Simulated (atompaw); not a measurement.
## Logarithmic derivatives: Pu, PAW (atompaw)

plutonium, PAW, made with atompaw 4.2.0.5 (PBE, scalar-relativistic). Core [Xe] 4f14 5d10 6s2, reference 5f5 6p6 6d1 7s2 7p0. Waves: 7s (bound): rc 2.95 bohr; 7s channel at 0.55 Ry: rc 3.00 bohr; 6p (bound): rc 2.75 bohr; 7p (bound, empty): rc 3.00 bohr; 6d (bound): rc 3.00 bohr; 6d channel at 0.85 Ry: rc 3.00 bohr; 5f (bound): rc 1.15 bohr; 5f channel at 0.2 Ry: rc 3.00 bohr. Local part: troulliermartins scheme with l = 4 at 1 Ry, radius 2.70 bohr. Core correction: smooth core density matched at 2.40 bohr. Augmentation charge: besselshape compensation charge, radius 2.60 bohr; PAW radius 3.00 bohr; waves and projectors: custom polynom2 7 10 vanderbiltortho.

The phase is arctan(r·u′/u) with u = r·R(r), unwrapped; energies in Ry, scanned from -4 to 5 Ry. A pole is an energy at which the radial function vanishes at the test radius. The pseudo phase is shifted by a multiple of π to meet the all-electron one at the reference energy, and phase errors are pseudo minus all-electron; the curves can meet again beyond the range given. Levels narrower than the energy grid can be missing from the lists of poles.

```
channel  radius (bohr)  reference energy (Ry)  poles, all-electron  poles, pseudo  unbroken range about the reference energy with phases within 0.05 rad  phase error 1 Ry above the reference energy (rad)
      s           3.01                  -0.32          -3.78, 2.25     2.17, 3.87                                                            -3.6 to 2.9                                             -0.000
      p           3.01                  -0.08          -1.62, 4.06    -1.62, 2.61                                                              below 0.8                                             -0.110
      d           3.01                  -0.16                 0.80           0.80                                                              below 2.8                                             -0.000
      f           3.01                  -0.38          -0.30, 3.81    -0.30, 1.92                                                              below 0.8                                             -0.010
```

An occupied level of the Bessel-basis test differs from the generator's by 0.22 Ry, so cutoffs were not judged. Note: ghost state, extra bound levels that the all-electron valence spectrum of the same l lacks: s at -102.6 eV (other channels not judged).

Phases in the f channel:

| E (Ry) | all-electron | pseudo |
| --- | --- | --- |
| -4.00 | 1.414 | 1.404 |
| -3.52 | 1.405 | 1.394 |
| -3.04 | 1.393 | 1.383 |
| -2.56 | 1.379 | 1.369 |
| -2.08 | 1.361 | 1.351 |
| -1.60 | 1.336 | 1.326 |
| -1.12 | 1.293 | 1.284 |
| -0.64 | 1.145 | 1.137 |
| -0.16 | -1.730 | -1.732 |
| 0.32 | -1.889 | -1.890 |
| 0.80 | -2.048 | -2.082 |
| 1.28 | -2.432 | -3.265 |
| 1.76 | -3.562 | -4.615 |
| 2.24 | -4.296 | -4.823 |
| 2.72 | -4.525 | -4.931 |
| 3.20 | -4.631 | -5.031 |
| 3.68 | -4.697 | -5.158 |
| 4.16 | -4.748 | -5.355 |
| 4.64 | -4.797 | -5.713 |

The phases are scanned on a grid, which can step over a narrow ghost, so a range of agreement may be shorter than given.

Cost: the atompaw run behind this needed 16 s (wall time) on one thread (processor not recorded).
